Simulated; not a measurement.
Results of a calculation; reference values are marked as such.
Ru2+, configuration [Kr] 4d4 5p2 (not the ground configuration). Code: a radial shooting solver on a logarithmic mesh with Libxc functionals. Model: Dirac Kohn-Sham, revPBE, spin-unpolarised, spherical densities, finite nucleus; open shells fill j = l - 1/2 first; Fermi nuclear charge, rms radius 4.4809 fm.

Unscreened Slater integrals over Kohn-Sham orbitals (hartree). Large and small components are both included. Empty in this configuration: 4d5/2.

integral,value
"F0(5p1/2,5p1/2)",0.30217
"F0(5p1/2,4d3/2)",0.37087
"G1(5p1/2,4d3/2)",0.047998
"F0(5p1/2,4p3/2)",0.38141
"G2(5p1/2,4p3/2)",0.024067
"F0(5p1/2,4p1/2)",0.38241
"G0(5p1/2,4p1/2)",0.018601
"F0(5p1/2,4d5/2)",0.37042
"G3(5p1/2,4d5/2)",0.042090
"F0(4d3/2,4d3/2)",0.64554
"F2(4d3/2,4d3/2)",0.32623
"F0(4d3/2,4p3/2)",0.71467
"F2(4d3/2,4p3/2)",0.35722
"G1(4d3/2,4p3/2)",0.44990
"G3(4d3/2,4p3/2)",0.27627
"F0(4d3/2,4p1/2)",0.72127
"G1(4d3/2,4p1/2)",0.44703
"F0(4d3/2,4d5/2)",0.64277
"F2(4d3/2,4d5/2)",0.32482
"G2(4d3/2,4d5/2)",0.32468
"G4(4d3/2,4d5/2)",0.21356
"F0(4p3/2,4p3/2)",0.81168
"F2(4p3/2,4p3/2)",0.42790
"F0(4p3/2,4p1/2)",0.82164
"G2(4p3/2,4p1/2)",0.43215
"F0(4p3/2,4d5/2)",0.71088
"F2(4p3/2,4d5/2)",0.35439
"G1(4p3/2,4d5/2)",0.44543
"G3(4p3/2,4d5/2)",0.27344
"F0(4p1/2,4p1/2)",0.83209
"F0(4p1/2,4d5/2)",0.71735
"G3(4p1/2,4d5/2)",0.27105
"F0(4d5/2,4d5/2)",0.64004
"F2(4d5/2,4d5/2)",0.32347
"F4(4d5/2,4d5/2)",0.21274

Time and hardware: the run behind this took 0.16 s of wall time on one thread of Arm Neoverse N1. The host was shared, so the time is rough.
